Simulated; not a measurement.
C3H6OSi can be A, `O=C1CC[SiH2]1`, or B, `C[Si]1(O)C=C1`.

Program: an electronic-structure code. Geometries: PBE0-D4/def2-TZVP. ΔE: electronic, gas phase. CCSD(T)/CBS adds triple-zeta CCSD(T) − MP2 to the extrapolated MP2 energy (def2 sets, frozen cores). Functionals use def2-TZVPP. One conformer a species, not always the lowest.

Which is lower in electronic energy at CCSD(T)/CBS, and by how much? (Best estimate.)

The calculation gave: B, by 27.7 kcal/mol.

Give E(B) − E(A) in kcal/mol with ωB97M-V, CCSD(T)/def2-TZVPP, LDA (SPW92), CCSD/def2-TZVPP, MP2/def2-TZVPP, HF/def2-TZVPP, r2SCAN-D4. (Estimate.)

The calculation gave: ωB97M-V -26.3, CCSD(T)/def2-TZVPP -25.8, LDA (SPW92) -20.7, CCSD/def2-TZVPP -26.5, MP2/def2-TZVPP -28.8, HF/def2-TZVPP -26.9, r2SCAN-D4 -25.4. None reverses the order clearly.

Does the order hold for the free energy at 298.15 K (harmonic terms from PBE0-D4)? (Estimate.)

Computed: Yes: G(B) − G(A) = -26.3 kcal/mol, for one conformer each.

Largest T1 diagnostic: 0.015.

From r2SCAN to r2SCAN0 (25 % exact exchange), in def2-TZVPP and without D4, E(B) − E(A) moves by −1.7 kcal/mol. Leaving LDA and LC-ωPBE aside and taking each functional with its dispersion term where it has one, the values, not all of them listed here, spread over 8.8 kcal/mol, from B97M-V to revPBE-D4.

Wall times of runs on species here (11 atoms): revPBE-D4/def2-TZVPP single point (2 runs), 1.4 to 2.1 s each; PBE0-D4/def2-TZVP vibrational analysis (2 runs), 2.2 to 2.5 min each. They ran on 4 threads of Arm Neoverse V2 or virtual AMD Turin. The hosts were shared with other jobs. The program was a development build.
